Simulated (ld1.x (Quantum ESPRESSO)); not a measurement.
Logarithmic derivatives: arsenic, TM

- Element: As (Z = 33)
- Generator: ld1.x (Quantum ESPRESSO) 7.5
- Type: norm-conserving Troullier–Martins (Kleinman–Bylander form)
- Functional: PBE
- Relativity: scalar-relativistic
- Frozen core: [Ar]
- Valence charge: 15
- Reference configuration: 3d10 4s2 4p1 (charge +2)
- Partial waves: 4s (bound): rc 1.50 bohr; 4p (bound): rc 1.35 bohr; 3d (bound): rc 0.85 bohr
- Local potential: all-electron potential smoothed inside 1.25 bohr (lloc = -1)
- Core correction: a·sin(br)/r model core inside 0.65 bohr

The phase is arctan(r·u′/u) with u = r·R(r), unwrapped; energies in Ry, scanned from -7 to 5 Ry. A pole is an energy at which the radial function vanishes at the test radius. The pseudo phase is shifted by a multiple of π to meet the all-electron one at the reference energy, and phase errors are pseudo minus all-electron; the curves can meet again beyond the range given. Levels narrower than the energy grid can be missing from the lists of poles. Where the grid stepped over a known ghost or core level, its pole and its step of π were put in at the level’s energy.

Q: For each channel, where are the poles, and over which energies does the pseudopotential scatter like the atom?

A:

```json
{"channel": "s", "radius (bohr)": "1.64", "reference energy (Ry)": "-2.46", "poles, all-electron": "3.18", "poles, pseudo": "-2.48, 3.52", "unbroken range about the reference energy with phases within 0.05 rad": "above -2.5", "phase error 1 Ry above the reference energy (rad)": "+0.026"}
{"channel": "p", "radius (bohr)": "1.64", "reference energy (Ry)": "-1.67", "poles, all-electron": "none", "poles, pseudo": "2.18", "unbroken range about the reference energy with phases within 0.05 rad": "below -0.4", "phase error 1 Ry above the reference energy (rad)": "-0.033"}
{"channel": "d", "radius (bohr)": "1.64", "reference energy (Ry)": "-4.55", "poles, all-electron": "-4.32", "poles, pseudo": "-4.32", "unbroken range about the reference energy with phases within 0.05 rad": "below 0.3", "phase error 1 Ry above the reference energy (rad)": "+0.002"}
```

Note: ghost state, extra bound levels that the all-electron valence spectrum of the same l lacks: s at -33.7 eV. A true bound ghost makes a file unfit for plane-wave use.

Phases in the d channel:

```csv
E (Ry),all-electron,pseudo
-7.00,1.291,1.291
-6.74,1.280,1.280
-6.48,1.266,1.267
-6.22,1.250,1.251
-5.96,1.228,1.229
-5.70,1.198,1.199
-5.44,1.149,1.150
-5.18,1.053,1.055
-4.92,0.763,0.767
-4.66,-0.740,-0.740
-4.40,-1.499,-1.499
-4.14,-1.662,-1.661
-3.88,-1.733,-1.731
-3.62,-1.776,-1.774
-3.36,-1.807,-1.804
-3.10,-1.832,-1.829
-2.84,-1.855,-1.852
-2.58,-1.877,-1.873
-2.32,-1.899,-1.894
-2.06,-1.922,-1.916
-1.80,-1.946,-1.938
-1.54,-1.973,-1.963
-1.28,-2.002,-1.990
-1.02,-2.035,-2.021
-0.76,-2.073,-2.055
-0.50,-2.118,-2.095
-0.24,-2.171,-2.142
0.02,-2.235,-2.197
0.28,-2.313,-2.264
0.54,-2.412,-2.346
0.80,-2.536,-2.447
1.06,-2.692,-2.574
1.32,-2.885,-2.731
1.58,-3.110,-2.920
1.84,-3.349,-3.136
2.10,-3.579,-3.362
2.36,-3.779,-3.578
2.62,-3.943,-3.766
2.88,-4.073,-3.923
3.14,-4.176,-4.049
3.40,-4.259,-4.150
3.66,-4.325,-4.231
3.92,-4.380,-4.297
4.18,-4.425,-4.352
4.44,-4.464,-4.398
4.70,-4.497,-4.437
4.96,-4.525,-4.470
```

Cost: the run behind this took 4.2 s on one thread (processor not recorded).
